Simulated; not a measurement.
System: GeCl2, charge 0, multiplicity 1. SMILES: [Cl][Ge][Cl]

Atoms: Ge1, Cl2, Cl3. Bonds: Ge1-Cl2, Ge1-Cl3.

Optimised bond lengths (Å) and angles (degrees) at several levels: HF/def2-TZVP with the program; SVWN5/def2-TZVP with the program; r2SCAN/def2-TZVP with the program; B3LYP-D3(BJ)/def2-TZVP with the program; wB97X-V/def2-TZVP with the program.

| coordinate | HF/def2-TZVP | SVWN5/def2-TZVP | r2SCAN/def2-TZVP | B3LYP-D3(BJ)/def2-TZVP | wB97X-V/def2-TZVP |
|---|---|---|---|---|---|
| Ge1-Cl2 | 2.182 | 2.171 | 2.184 | 2.205 | ? |
| Cl2-Ge1-Cl3 | 99.9 | 99.9 | 100.1 | 100.4 | ? |

Q: Some entries are withheld; supply them.

A: 
- Ge1-Cl2, wB97X-V/def2-TZVP: 2.174
- Cl2-Ge1-Cl3, wB97X-V/def2-TZVP: 99.6
